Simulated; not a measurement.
Born–Oppenheimer molecular dynamics of F3H5OSi2 (11 atoms, charge 0, multiplicity 1). It starts at the highest image of a converged band. Of that band: Neighbouring images differ by up to 1.8 eV, so the band resolves the path poorly. A vibrational analysis at the climbing image gives one clearly imaginary mode, 1332i cm⁻¹: a first-order saddle point.

All numbers below come from RKS B3LYP-D4/def2-SVP.

| Quantity | Value |
| --- | --- |
| ensemble | NVE (velocity Verlet) |
| time step | 0.5 fs |
| steps asked | 200 |
| starting velocities drawn for | 100 K |
| seed | 10921 |

Frames 0.5 fs apart, positions in Å, forces in eV/Å.

Velocities at 85 fs (Å/ps):

```
Si 1.20 2.93 7.82
H 52.26 53.58 75.25
F 5.85 -7.91 -5.16
F -2.16 5.22 -10.33
F 7.97 5.06 3.75
O -4.15 -8.29 -10.13
Si -9.11 -2.49 0.53
H -23.75 -3.54 14.10
H -1.16 -3.29 4.41
H -23.36 -9.20 10.90
H 62.73 36.99 44.78
```

```xyz
11
Properties=species:S:1:pos:R:3:forces:R:3 time_fs=85 energy_less_start_eV=-1.685 T=1548
Si -0.312 -0.036 -0.327 2.59 1.08 -0.61
H 3.491 3.608 5.901 0.86 0.87 0.74
F 0.939 -0.752 0.432 -0.70 1.11 -0.23
F -0.302 1.587 -0.451 0.44 -1.02 0.63
F -0.222 -0.536 -1.814 0.44 -0.35 -1.52
O -1.650 -0.556 0.226 -3.89 -1.32 1.62
Si -3.255 -1.151 0.226 0.49 -0.22 -0.06
H -3.347 -2.639 0.024 0.43 0.26 0.17
H -3.878 -0.785 1.509 0.05 0.08 0.26
H -4.075 -0.602 -0.870 0.13 0.38 -0.24
H 3.976 4.100 6.319 -0.86 -0.87 -0.74
11
Properties=species:S:1:pos:R:3:forces:R:3 time_fs=85.5 energy_less_start_eV=-1.684 T=1548
Si -0.311 -0.035 -0.323 2.55 1.03 -0.74
H 3.518 3.636 5.939 0.66 0.65 0.54
F 0.942 -0.756 0.430 -0.74 1.14 -0.21
F -0.303 1.590 -0.456 0.43 -1.07 0.68
F -0.218 -0.533 -1.812 0.44 -0.33 -1.47
O -1.652 -0.560 0.221 -3.83 -1.29 1.60
Si -3.260 -1.152 0.226 0.50 -0.22 -0.03
H -3.358 -2.640 0.031 0.45 0.26 0.16
H -3.879 -0.787 1.511 0.06 0.09 0.26
H -4.086 -0.606 -0.865 0.14 0.40 -0.26
H 4.007 4.117 6.341 -0.66 -0.65 -0.54
11
Properties=species:S:1:pos:R:3:forces:R:3 time_fs=86 energy_less_start_eV=-1.686 T=1548
Si -0.310 -0.033 -0.319 2.46 0.96 -0.85
H 3.547 3.666 5.979 0.33 0.32 0.26
F 0.945 -0.760 0.427 -0.78 1.18 -0.18
F -0.304 1.592 -0.461 0.43 -1.11 0.73
F -0.214 -0.531 -1.811 0.43 -0.31 -1.41
O -1.655 -0.565 0.217 -3.72 -1.24 1.57
Si -3.264 -1.153 0.227 0.50 -0.22 0.01
H -3.369 -2.641 0.039 0.46 0.24 0.14
H -3.879 -0.788 1.514 0.07 0.10 0.25
H -4.098 -0.609 -0.860 0.15 0.40 -0.27
H 4.035 4.133 6.361 -0.33 -0.32 -0.26
11
Properties=species:S:1:pos:R:3:forces:R:3 time_fs=86.5 energy_less_start_eV=-1.680 T=1543
Si -0.309 -0.031 -0.316 2.32 0.87 -0.95
H 3.577 3.696 6.019 -0.10 -0.10 -0.08
F 0.948 -0.764 0.424 -0.81 1.21 -0.15
F -0.305 1.595 -0.466 0.42 -1.15 0.79
F -0.209 -0.528 -1.809 0.43 -0.29 -1.34
O -1.659 -0.569 0.212 -3.55 -1.16 1.52
Si -3.268 -1.154 0.227 0.48 -0.19 0.05
H -3.378 -2.641 0.047 0.47 0.21 0.12
H -3.879 -0.789 1.518 0.08 0.11 0.22
H -4.109 -0.612 -0.856 0.16 0.40 -0.27
H 4.063 4.149 6.380 0.10 0.10 0.08
11
Properties=species:S:1:pos:R:3:forces:R:3 time_fs=87 energy_less_start_eV=-1.664 T=1529
Si -0.308 -0.030 -0.312 2.14 0.76 -1.05
H 3.606 3.726 6.060 -0.59 -0.53 -0.41
F 0.950 -0.767 0.422 -0.83 1.23 -0.11
F -0.306 1.597 -0.471 0.42 -1.19 0.84
F -0.205 -0.526 -1.808 0.42 -0.27 -1.26
O -1.663 -0.574 0.208 -3.33 -1.06 1.45
Si -3.273 -1.156 0.227 0.44 -0.15 0.10
H -3.386 -2.641 0.055 0.47 0.17 0.10
H -3.879 -0.790 1.522 0.09 0.11 0.19
H -4.119 -0.613 -0.853 0.18 0.39 -0.25
H 4.091 4.164 6.400 0.59 0.53 0.41
11
Properties=species:S:1:pos:R:3:forces:R:3 time_fs=87.5 energy_less_start_eV=-1.642 T=1511
Si -0.306 -0.028 -0.308 1.93 0.63 -1.14
H 3.634 3.754 6.099 -1.01 -0.89 -0.67
F 0.953 -0.770 0.419 -0.86 1.26 -0.08
F -0.307 1.599 -0.476 0.42 -1.21 0.89
F -0.201 -0.524 -1.807 0.41 -0.24 -1.18
O -1.667 -0.579 0.204 -3.07 -0.95 1.38
Si -3.277 -1.157 0.227 0.40 -0.10 0.14
H -3.393 -2.640 0.063 0.47 0.13 0.07
H -3.879 -0.791 1.527 0.10 0.11 0.16
H -4.129 -0.613 -0.850 0.21 0.37 -0.23
H 4.121 4.181 6.421 1.01 0.89 0.67
11
Properties=species:S:1:pos:R:3:forces:R:3 time_fs=88 energy_less_start_eV=-1.627 T=1499
Si -0.304 -0.026 -0.305 1.68 0.49 -1.23
H 3.659 3.781 6.137 -1.25 -1.06 -0.78
F 0.955 -0.774 0.416 -0.88 1.28 -0.04
F -0.308 1.600 -0.480 0.41 -1.24 0.94
F -0.197 -0.521 -1.806 0.40 -0.22 -1.10
O -1.672 -0.584 0.200 -2.76 -0.82 1.29
Si -3.282 -1.158 0.228 0.34 -0.04 0.18
H -3.398 -2.639 0.072 0.46 0.08 0.05
H -3.878 -0.791 1.532 0.11 0.11 0.11
H -4.138 -0.613 -0.848 0.23 0.35 -0.20
H 4.153 4.199 6.443 1.25 1.06 0.78
11
Properties=species:S:1:pos:R:3:forces:R:3 time_fs=88.5 energy_less_start_eV=-1.628 T=1499
Si -0.302 -0.024 -0.301 1.41 0.34 -1.31
H 3.682 3.805 6.172 -1.20 -0.98 -0.70
F 0.957 -0.776 0.414 -0.89 1.30 0.00
F -0.309 1.602 -0.485 0.41 -1.25 0.98
F -0.193 -0.519 -1.805 0.39 -0.19 -1.02
O -1.678 -0.589 0.197 -2.42 -0.67 1.20
Si -3.286 -1.160 0.228 0.28 0.03 0.22
H -3.403 -2.638 0.081 0.45 0.02 0.03
H -3.878 -0.791 1.538 0.12 0.10 0.07
H -4.147 -0.611 -0.847 0.26 0.32 -0.17
H 4.188 4.221 6.468 1.20 0.98 0.70
11
Properties=species:S:1:pos:R:3:forces:R:3 time_fs=89 energy_less_start_eV=-1.639 T=1508
Si -0.301 -0.022 -0.298 1.13 0.18 -1.39
H 3.701 3.826 6.207 -0.87 -0.70 -0.48
F 0.959 -0.779 0.411 -0.90 1.31 0.04
F -0.309 1.603 -0.489 0.40 -1.27 1.03
F -0.188 -0.517 -1.805 0.38 -0.17 -0.93
O -1.683 -0.595 0.193 -2.06 -0.52 1.10
Si -3.290 -1.161 0.228 0.21 0.11 0.26
H -3.407 -2.637 0.090 0.43 -0.03 0.00
H -3.877 -0.791 1.543 0.13 0.10 0.02
H -4.156 -0.609 -0.845 0.28 0.28 -0.13
H 4.226 4.244 6.494 0.87 0.70 0.48
11
Properties=species:S:1:pos:R:3:forces:R:3 time_fs=89.5 energy_less_start_eV=-1.647 T=1515
Si -0.298 -0.020 -0.295 0.83 0.01 -1.47
H 3.719 3.846 6.239 -0.38 -0.29 -0.19
F 0.961 -0.782 0.408 -0.91 1.33 0.08
F -0.310 1.605 -0.494 0.40 -1.27 1.07
F -0.184 -0.514 -1.804 0.37 -0.14 -0.84
O -1.690 -0.600 0.190 -1.68 -0.36 1.00
Si -3.295 -1.162 0.229 0.14 0.18 0.30
H -3.410 -2.636 0.099 0.41 -0.09 -0.02
H -3.875 -0.790 1.549 0.13 0.09 -0.03
H -4.163 -0.606 -0.844 0.31 0.25 -0.09
H 4.266 4.269 6.521 0.38 0.29 0.19
11
Properties=species:S:1:pos:R:3:forces:R:3 time_fs=90 energy_less_start_eV=-1.641 T=1509
Si -0.296 -0.018 -0.292 0.52 -0.16 -1.55
H 3.735 3.866 6.272 0.16 0.12 0.08
F 0.963 -0.784 0.406 -0.91 1.34 0.12
F -0.311 1.606 -0.498 0.39 -1.27 1.11
F -0.179 -0.512 -1.804 0.35 -0.12 -0.76
O -1.696 -0.605 0.187 -1.28 -0.19 0.90
Si -3.299 -1.164 0.229 0.07 0.26 0.33
H -3.411 -2.635 0.107 0.39 -0.14 -0.05
H -3.874 -0.790 1.554 0.13 0.08 -0.07
H -4.170 -0.603 -0.844 0.33 0.21 -0.05
H 4.307 4.296 6.548 -0.16 -0.12 -0.08
11
Properties=species:S:1:pos:R:3:forces:R:3 time_fs=90.5 energy_less_start_eV=-1.619 T=1491
Si -0.294 -0.016 -0.289 0.22 -0.33 -1.63
H 3.752 3.885 6.305 0.63 0.46 0.29
F 0.965 -0.787 0.403 -0.91 1.34 0.17
F -0.311 1.607 -0.502 0.39 -1.27 1.16
F -0.175 -0.510 -1.803 0.34 -0.09 -0.67
O -1.702 -0.611 0.184 -0.88 -0.02 0.80
Si -3.303 -1.165 0.229 0.00 0.32 0.36
H -3.412 -2.634 0.116 0.36 -0.19 -0.07
H -3.872 -0.789 1.559 0.13 0.07 -0.12
H -4.176 -0.599 -0.843 0.35 0.17 -0.01
H 4.348 4.321 6.575 -0.63 -0.46 -0.29
```

Of the whole run (100 fs, mean temperature of the second half 1403 K): The conserved energy stayed within 0.14 meV per atom of its start (net change 0.058 meV per atom), so the integration is sound. The kinetic energy rose, since the run started high on the potential surface and went downhill. It ends in pieces (F3H3OSi2 + H2), so much of that is their flight and rotation, not heat. A run of 0.1 ps of so small a system gives no equilibrium averages. The orbitals stay closed-shell, which can raise the energy where a bond breaks towards radicals; this wasn't checked here.

Time of the run: 5.3 min on 4 threads of Arm Neoverse V1 (shared host), peak memory 0.28 GiB.
